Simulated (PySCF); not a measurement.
[Au(C2H4)(CN)], neutral singlet in the gas phase. 

Cartesian coordinates (Å):
```xyz
9

Au    -0.0968    -0.0061    -0.0532
C      1.9051    -0.5395     0.7715
C      1.6104     0.7582     1.1605
H      1.7210    -1.3922     1.4460
H      2.5358    -0.7406    -0.1104
H      1.9990     1.6237     0.5984
H      1.1842     0.9721     2.1548
C     -1.8295    -0.1140    -1.0054
N     -2.8600    -0.1780    -1.5715
```
Charge 0, multiplicity 1.

All levels are single points at this geometry (PBE-D3(BJ)/def2-SVP); Pople sets use spherical d functions. Orbital energies aren't observables, and empty levels follow the basis.

PBE-D3(BJ)/def2-TZVP in PySCF gives gap (eV) = 3.79.

**Question.** Estimate the gap (eV) from each of these levels: TPSSh-D3(BJ)/def2-TZVP in PySCF; B3LYP/6-311+G** (LANL2DZ on Au) in PySCF; B3LYP/6-31G* (LANL2DZ on Au) in PySCF; BP86/6-31G* (LANL2DZ on Au) in PySCF; M06-2X/6-31G* (LANL2DZ on Au) in PySCF; PBE/6-31G* (LANL2DZ on Au) in PySCF; SVWN5/6-31G* (LANL2DZ on Au) in PySCF; HF/6-31G* (LANL2DZ on Au) in PySCF.

**Answer.** 
| level | gap (eV) |
|---|---|
| TPSSh-D3(BJ)/def2-TZVP in PySCF | 4.74 |
| B3LYP/6-311+G** (LANL2DZ on Au) in PySCF | 5.42 |
| B3LYP/6-31G* (LANL2DZ on Au) in PySCF | 5.40 |
| BP86/6-31G* (LANL2DZ on Au) in PySCF | 3.78 |
| M06-2X/6-31G* (LANL2DZ on Au) in PySCF | 7.99 |
| PBE/6-31G* (LANL2DZ on Au) in PySCF | 3.78 |
| SVWN5/6-31G* (LANL2DZ on Au) in PySCF | 3.77 |
| HF/6-31G* (LANL2DZ on Au) in PySCF | 11.79 |
